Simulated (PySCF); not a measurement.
## Electric field gradients and quadrupole coupling constants

C₄H₅O₃S (charge -1).
Z-matrix (Å and degrees, GFN2-xTB geometry), rows numbered from 1:
```
C 
C   1  1.3296
C   2  1.4445  1  123.42
C   3  1.3249  2  121.74  1   179.94
S   4  1.8186  3  121.60  2     0.12
O   5  1.4625  4  104.91  3    60.31
O   5  1.4609  4  103.79  3  -179.89
O   5  1.4625  4  104.95  3   -60.10
H   1  1.0817  2  121.72  3     0.09
H   1  1.0776  2  122.30  3  -179.90
H   2  1.0786  1  122.10  3   179.95
H   3  1.0913  2  116.45  1    -0.04
H   4  1.0772  3  123.84  2  -179.93
```

Field gradients from the PBE0/pcSseg-1 density (PySCF, non-relativistic), principal values in atomic units, ordered |Vxx| ≤ |Vyy| ≤ |Vzz|:

```
atom      Vxx      Vyy     Vzz
  S5  -0.1853  -0.2268  0.4122
  O6  -0.5670  -0.8108  1.3778
  O7  -0.5785  -0.8212  1.3997
  O8  -0.5670  -0.8109  1.3780
```

Find the asymmetry η = (Vxx − Vyy)/Vzz and the couplings χ = eQV/h (234.96 MHz × Q in barn × V in au), with Q(33S) = −0.0678 b, Q(17O) = −0.0256 b.

| atom | environment | nucleus | η | χzz (MHz) | χxx (MHz) | χyy (MHz) |
| --- | --- | --- | --- | --- | --- | --- |
| S5 | sulfonyl sulfur | 33S | 0.10 | -6.57 | 2.95 | 3.61 |
| O6 | oxygen bonded to S | 17O | 0.18 | -8.29 | 3.41 | 4.88 |
| O7 | oxygen bonded to S | 17O | 0.17 | -8.42 | 3.48 | 4.94 |
| O8 | oxygen bonded to S | 17O | 0.18 | -8.29 | 3.41 | 4.88 |

The tensor is traceless: Vxx + Vyy + Vzz = 0.

What is Vzz at O7 in SI units (1 au = 9.71736 × 10²¹ V/m²)?

1.3997 au = 13.601 × 10²¹ V/m².

Were the hydrogens deuterons (Q(2H) = 0.00286 b), χzz would run from 208 kHz (H11) to 230 kHz (H10).

The structure is a single GFN2-xTB conformer in the gas phase; no vibrational or solvent corrections. The pcSseg-1 basis has no diffuse functions, a weakness for an anion. GFN2-xTB bond lengths can be off by several hundredths of an ångström, more for odd bonds, and the gradients follow them. With a basis this small, the couplings can be 20 % off.

The run behind these numbers computed NMR shieldings as well. On Arm Neoverse V1, one thread, on a shared host, this took 20 s of wall time.
